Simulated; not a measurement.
Start from `C=N[SiH](O)F` and change one atom or group to get `O[SiH](F)[AlH2]`.

PBE0-D4/def2-TZVP geometries, multiplicity 1. Each molecule was computed in one conformer, which needn't be the lowest.

```json
{"property": "size of the dipole moment (ωB97M-V/def2-TZVPP) / D", "`C=N[SiH](O)F`": "2.26"}
{"property": "HOMO–LUMO gap (PBE/def2-TZVPP) / eV", "`C=N[SiH](O)F`": "3.65"}
{"property": "HOMO energy (PBE0/def2-TZVPP) / eV", "`C=N[SiH](O)F`": "-7.58"}
{"property": "zero-point energy (PBE0-D4/def2-TZVP) / kJ/mol", "`C=N[SiH](O)F`": "149.2"}
{"property": "LUMO energy (PBE/def2-TZVPP) / eV", "`C=N[SiH](O)F`": "-2.47"}
{"property": "size of the dipole moment (B3LYP/def2-TZVPP) / D", "`C=N[SiH](O)F`": "2.22"}
```

Problem. Give the same properties after the change, and the shifts. (Estimate.)

Solution. The calculation gave: 
```tsv
property	`O[SiH](F)[AlH2]`	shift
size of the dipole moment (ωB97M-V/def2-TZVPP) / D	1.30	-0.96
HOMO–LUMO gap (PBE/def2-TZVPP) / eV	3.43	-0.22
HOMO energy (PBE0/def2-TZVPP) / eV	-7.56	0.02
zero-point energy (PBE0-D4/def2-TZVP) / kJ/mol	103.1	-46.1
LUMO energy (PBE/def2-TZVPP) / eV	-2.97	-0.50
size of the dipole moment (B3LYP/def2-TZVPP) / D	1.32	-0.90
```

The zero-point energy changes by -46.1 kJ/mol with -3 modes. Dipoles are sizes alone; their direction can turn.

B3LYP here is the variant with VWN-RPA as its local correlation; programs differ in this.

Wall-clock times of runs on species here (8 to 9 atoms): PBE0-D4/def2-TZVPP single point (2 runs), 2.5 to 7 s each; B97M-V/def2-TZVPP single point (2 runs), 8 to 15 s each; PBE0-D4/def2-TZVP vibrational analysis (2 runs), 82 s to 5.1 min each; PBE0-D4/def2-TZVP relaxation (2 runs), 41 s to 6.6 min each. They ran on 2 threads of Arm Neoverse V2 or Intel Xeon Platinum 8259CL. The hosts were shared, and the program was a development build.
